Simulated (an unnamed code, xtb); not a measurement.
One start, two levels: [InFCl3]−, start shape: seesaw, trans Cl/Cl.

```xyz
5

In     0.3490    -0.2772     0.1069
Cl     1.1174     1.3516     1.8213
Cl    -0.4193    -1.9059    -1.6075
Cl     0.2178     1.5520    -1.5721
F     -1.2650    -0.7205     1.2515
```
Charge -1, spin multiplicity 1.

With GFN2-xTB in xtb 6.7.1 the first stationary point (minimum) lies 19.8 kcal/mol below the start; the intended bonds are there, in a shape that is tetrahedral; point group C3v.

Problem. What does PBE-D3(BJ)/def2-TZVPD with def2 ECPs, restricted (unnamed code) give from the same start?

Solution. The same connectivity: the first stationary point (minimum) lies 27.7 kcal/mol below the start; the intended bonds are there, in a shape that is tetrahedral; point group C3v.
Distances (Å): In1–Cl2 2.400, In1–Cl3 2.400, In1–Cl4 2.400, In1–F5 2.004; angles (°): Cl2–In1–Cl3 110.4, Cl2–In1–Cl4 110.5, Cl2–In1–F5 108.5, Cl3–In1–Cl4 110.5, Cl3–In1–F5 108.5, Cl4–In1–F5 108.5.  Bonds are judged by distance (1.2 times the sum of covalent radii, 1.32 for bridging hydrogen, 1.5 where pieces are held stiffly; atoms across a flat four-ring of two O, N, S or halogen bridges, and doubly bridged s-block atoms, are not joined).
